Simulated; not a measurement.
Values are calculated unless marked as measured or tabulated.
The nuclear charge of the radon ion Rn+ is varied continuously with 85 electrons held in [Hg] 6p5. Level of theory: scalar-relativistic Kohn-Sham, BLYP, spin-polarised, spherical densities, finite nucleus; open shells are filled with parallel spins first (spin-orbit coupling, left out, can overturn this in heavy ions); Fermi nuclear charge, rms radius 5.6915 fm (a radial shooting solver on a logarithmic mesh with Libxc functionals). By the Hellmann-Feynman theorem dE/dZ = E(electron-nucleus)/Z, the electronic potential at the nucleus (averaged over a nucleus of fixed radius). The scalar-relativistic energy here is not variational (the density holds large components alone), so the two differ by a part that grows with Z.

Z	E (hartree)	E(electron-nucleus)/Z (hartree)	HOMO	e(HOMO) (eV)	<r> HOMO (bohr)
85	-22860.7137	-673.691	6p	-6.246	2.661
85.25	-23031.3337	-676.868	6p	-8.382	2.573
85.5	-23202.7697	-680.049	6p	-10.636	2.495
85.75	-23375.0232	-683.237	6p	-13.001	2.426
86	-23548.0961	-686.431	6p	-15.470	2.363
86.25	-23721.9902	-689.632	6p	-18.038	2.305
86.5	-23896.7076	-692.841	6p	-20.700	2.253
86.75	-24072.2502	-696.056	6p	-23.453	2.204
87	-24248.6201	-699.279	6p	-26.293	2.158

The central difference of E at Z = 86 is -693.934 hartree, to compare with the third column; the second derivative is -13.1 hartree.

Run times: 9 timed runs behind this needed 0.35 to 0.48 s of wall time each (median 0.4 s), on one thread (processor not recorded).
